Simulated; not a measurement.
Input:

Input:
```yaml
crystal:
  periodic: [false, false, false]
  atoms:
    - {symbol: C, position_ang: [-1.53979150, 0.26545639, 0.27089219]}
    - {symbol: C, position_ang: [-0.62338202, -0.98154047, 0.20237947]}
    - {symbol: C, position_ang: [0.59707019, -0.03733106, 0.27862315]}
    - {symbol: C, position_ang: [-0.32373306, 1.12397970, -0.15764146]}
    - {symbol: N, position_ang: [1.71320044, -0.34677875, -0.60216196]}
    - {symbol: H, position_ang: [-1.85565850, 0.48487070, 1.29119961]}
    - {symbol: H, position_ang: [-2.41652261, 0.27983329, -0.37473893]}
    - {symbol: H, position_ang: [-0.66443027, -1.45559828, -0.77908749]}
    - {symbol: H, position_ang: [-0.72968169, -1.74198353, 0.97616781]}
    - {symbol: H, position_ang: [0.89113256, 0.10039388, 1.32883462]}
    - {symbol: H, position_ang: [-0.18380706, 2.09367149, 0.32031273]}
    - {symbol: H, position_ang: [-0.28014244, 1.24464730, -1.24079997]}
    - {symbol: H, position_ang: [2.17970751, -1.19598411, -0.30018422]}
    - {symbol: H, position_ang: [2.40601783, 0.39421310, -0.57209056]}
basis:
  gaussian:
    orbitals: aug-cc-pVTZ
magnetization: {spin_polarized: false}
correlation: {method: ccsd_t, electrons: outside_noble_gas}
```

Predict the final energy.

-212.20112 Eh (CCSD(T)/aug-cc-pVTZ). The basis has 437 functions.
